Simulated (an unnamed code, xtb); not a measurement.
CH3AlBrFSi: which of two conformers lies lower

Structure X is `[F][Al]([Br])[CH]=[SiH2]`, a singlet and structure Y is `[F][Al]([Br])[CH]=[SiH2]`, a singlet. Both are isolated molecules in the gas phase, relaxed with PBE0-D3(BJ)/def2-SVP.

X (Å):

```yaml
atoms:
  - { symbol: C, position_ang: [0.5456, -1.5680, 0.3563] }
  - { symbol: Al, position_ang: [-0.8609, -0.9115, -0.7211] }
  - { symbol: Br, position_ang: [-0.4922, -0.2459, -2.8409] }
  - { symbol: F, position_ang: [-2.4277, -0.7891, -0.1800] }
  - { symbol: Si, position_ang: [2.1613, -1.6858, -0.2033] }
  - { symbol: H, position_ang: [0.3424, -1.8913, 1.3854] }
  - { symbol: H, position_ang: [2.5625, -1.2792, -1.5735] }
  - { symbol: H, position_ang: [3.2926, -2.1971, 0.6182] }
```

Y (Å):

```tsv
atom	x (Å)	y (Å)	z (Å)
C	-0.6776	-0.2499	-0.8519
Al	-2.4070	-0.7481	-0.2740
Br	-3.7518	0.5773	0.9428
F	-3.0106	-2.2493	-0.6673
Si	0.3036	-1.3026	-1.7825
H	-0.2739	0.7372	-0.5949
H	1.6712	-0.9717	-2.2690
H	-0.1534	-2.6580	-2.1814
```

Energies in hartree; the thermal terms are from PBE0-D3(BJ)/def2-SVP harmonic frequencies (ideal gas, rigid rotor, one conformer each, 298.15 K, 1 atm) and include the zero-point energy:

```
                               X            Y
E, CCSD(T)/def2-SVP  −3242.590735  −3242.590743
    E, MP2/def2-SVP  −3242.540163  −3242.540023
  E, MP2/def2-TZVPP  −3243.391669  −3243.391259
  zero-point energy      0.035782      0.035748
       H(298 K) − E      0.044251      0.044271
       G(298 K) − E      0.001700      0.001462
```

Task: Correct the CCSD(T) difference for the basis set by the MP2 change, then work out ΔE, ΔE₀, ΔH and ΔG for X → Y in kJ/mol (1 Eh = 2625.50 kJ/mol) and the equilibrium ratio [Y]/[X].

Result: 1. Differences Y − X: CCSD(T) −0.000008, MP2 in the small set +0.000140, MP2 in the large set +0.000410 Eh.
2. ΔE = −0.000008 + (+0.000410 − (+0.000140)) = +0.000262 Eh = +0.69 kJ/mol.
3. ΔE₀ = ΔE + ΔZPE = +0.000262 + (−0.000034) Eh = +0.60 kJ/mol.
4. ΔH = ΔE + (+0.000020) Eh = +0.74 kJ/mol.
5. ΔG = ΔE + (−0.000238) Eh = +0.06 kJ/mol, so ΔS = (ΔH − ΔG)/T = +2.3 J/(mol K).
6. kT = 0.9442 mEh, so K = [Y]/[X] = exp(−ΔG/kT) = exp(−0.03) ≈ 0.97.

The two are too close for this level to say which is favoured. An error of 4 kJ/mol in ΔG would change K by a factor of 5. Mirror images and further conformers aren't counted.

Other levels gave ΔE = +1.3 (PBE0-D3(BJ)/def2-SVP); −1.5 (HF/def2-SVP); +0.4 (MP2/def2-SVP); 0.0 (CCSD(T)/def2-SVP) kJ/mol. The correlated steps freeze 21 core orbitals; the filled d shell of Br is correlated, in a basis made for valence electrons. Programs: unnamed code.
